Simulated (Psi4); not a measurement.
Here is a job for Psi4.
```
memory 2 GB

molecule {
1 2
C     1.21345303    0.27761551    0.17430656
N     0.03751869   -0.26276197   -0.35002414
C    -1.24784022   -0.03678500    0.14650277
H     1.92869828   -0.51779860    0.43796710
H     1.01682614    0.90235343    1.04484140
H     1.75201387    0.86309442   -0.58857406
H     0.12435315   -0.87090672   -1.16013127
H    -1.73453079   -0.98553706    0.42546873
H    -1.90726403    0.36768397   -0.63793418
H    -1.23640431    0.63546126    1.00367526
}

set {
  basis pcseg-2
  reference uks
}

energy('pbe0')
print_variables()
```

### Question
What is the computed total energy (Psi4 with PBE0/pcseg-2)?

### Answer
-134.7501 Eh

### Question
Estimate the number of basis functions that PBE0/pcseg-2 returns for this input.

### Answer
188

### Question
Give the nuclear repulsion energy at the level PBE0/pcseg-2.

### Answer
85.1326 Eh

### Question
Predict the <S^2> from PBE0/pcseg-2.

### Answer
0.755

These values belong to the state on which the SCF converged, which isn't shown to be the lowest.
